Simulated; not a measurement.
`BC(=C)C[SiH3]` + `[AlH2][SH]` → `[AlH2][S][SiH3]` + `BC(=C)C` at 500 K and 1 bar (ligand exchange at the Si–C bond).

Calculated with an electronic-structure code (gas phase, PBE0-D4/def2-TZVP geometries, no zero-point term in ΔE). CCSD(T)/CBS adds triple-zeta CCSD(T) − MP2 to the extrapolated MP2 energy (def2 sets, frozen cores). This one scheme is used for every species. One conformer a species, not always the lowest.

```json
{"species": "`BC(=C)C[SiH3]`", "CCSD(T)/CBS energy (Eh)": "-433.40433", "H − E (kJ/mol)": "331.1", "S (J/(mol·K))": "428.1"}
{"species": "`[AlH2][SH]`", "CCSD(T)/CBS energy (Eh)": "-641.61836", "H − E (kJ/mol)": "86.7", "S (J/(mol·K))": "303.7"}
{"species": "`[AlH2][S][SiH3]`", "CCSD(T)/CBS energy (Eh)": "-931.92152", "H − E (kJ/mol)": "148.1", "S (J/(mol·K))": "386.9"}
{"species": "`BC(=C)C`", "CCSD(T)/CBS energy (Eh)": "-143.12562", "H − E (kJ/mol)": "277.0", "S (J/(mol·K))": "354.9"}
```

H − E and S are ideal-gas, rigid-rotor, harmonic terms from PBE0-D4/def2-TZVP, for one conformer and one mirror image of each species. 1 Eh = 2625.50 kJ/mol, R = 8.31446 J/(mol·K).

Task: By hand: ΔE, ΔH, ΔS and ΔG.

Result: ΔE = (-931.92152) + (-143.12562) − (-433.40433) − (-641.61836) = -0.02445 Eh = -64.2 kJ/mol. Δ(H − E) = 148.1 + 277.0 − 331.1 − 86.7 = 7.3, so ΔH = -56.9 kJ/mol. ΔS = 386.9 + 354.9 − 428.1 − 303.7 = 10.0 J/(mol·K). ΔG = -56.9 − 500 × (10.0)/1000 = -61.9 kJ/mol.

Task: By hand: the equilibrium constant, and the temperature at which ΔG would vanish if ΔH and ΔS stayed fixed.

Result: log₁₀ K = −ΔG/(RT ln 10) = 6.5. ΔH and −TΔS have one sign here, so there is no such temperature.

The number of gas molecules stays the same, so ΔS is small and ΔH decides. A doubt of 5 kJ/mol in ΔE shifts log₁₀ K by 0.5 here. Other conformers and mirror images would add mixing entropy, several J/(mol·K) or more a flexible species. These are equilibria of isolated gas molecules and say nothing of rates. Largest T1 diagnostic: 0.011 (customary marks: 0.02 for closed shells, 0.045 for open ones).

ΔS is within the doubt of such terms, so its sign, and with it that verdict, could turn.

Wall-clock times of runs on species here (5 to 14 atoms): PBE0-D4/def2-TZVP relaxation (4 runs), 9 to 32 s each; PBE0-D4/def2-TZVP vibrational analysis (4 runs), 32 s to 3.2 min each. They ran on 2 to 4 threads of various Arm Neoverse and Intel Xeon processors (where recorded). Some hosts were shared, and the program was a development build.
